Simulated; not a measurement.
Exchange energies: the exact (Fock) value of the Kohn-Sham orbitals and density-functional approximations, in hartree. Species: Cn [Rn] 5f14 6d10 7s2; Ba [Xe] 6s2; Ge3+ [Ar] 3d10 4s1. All-electron calculation, non-relativistic Kohn-Sham, exchange-only B88, spin-polarised, spherical densities, point nucleus. Program: a radial shooting solver on a logarithmic mesh with Libxc functionals. Every spin shell is full or empty, so the densities are truly spherical. Functionals are evaluated on that one density, not self-consistently.

functional	Cn	Ba	Ge3+
exact	-595.205	-189.025	-76.5858
LDA	-575.67	-180.24	-72.216
B88	-595.33	-189.07	-76.751
PBE	-593.12	-188.24	-76.374
PBEsol	-585.74	-184.90	-74.673
RPBE	-593.64	-188.56	-76.603
PW86	-592.11	-188.58	-76.777
OPTX	-608.59	-191.54	-77.304
SOGGA	-585.71	-184.88	-74.657
APBE	-596.12	-189.58	-77.047
TPSS	-592.09	-188.40	-76.659
MVS	-595.22	-189.10	-76.672

Cost: 3 timed runs behind this needed 0.24 to 0.53 s of wall time each, on one thread (processor not recorded).
